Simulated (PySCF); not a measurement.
PySCF input:

```python
from pyscf import gto, scf, dft

mol = gto.M(
    atom='''
    In    0.00000000    0.00000000    0.00000000
    Br   -0.00000000   -0.00000000   -2.36845066
    Br    0.00000000    0.00000000    2.36845066
    ''',
    basis='def2-tzvpd',
    ecp='def2-tzvp',
    charge=2,
    spin=1,
    symmetry='D2h',
    verbose=4,
)

mf = dft.UKS(mol, xc='m062x').density_fit(auxbasis='def2-universal-jkfit')
mf.grids.level = 4
mf.conv_tol = 1e-9
mf.max_cycle = 100
mf.max_memory = 1500
mf.kernel()
if not mf.converged:
    mf = mf.newton()
    mf.kernel(mf.make_rdm1())
mf.analyze()
```

**Question.** Predict the final energy.

**Answer.** -5337.65704 Eh (M06-2X/def2-TZVPD).
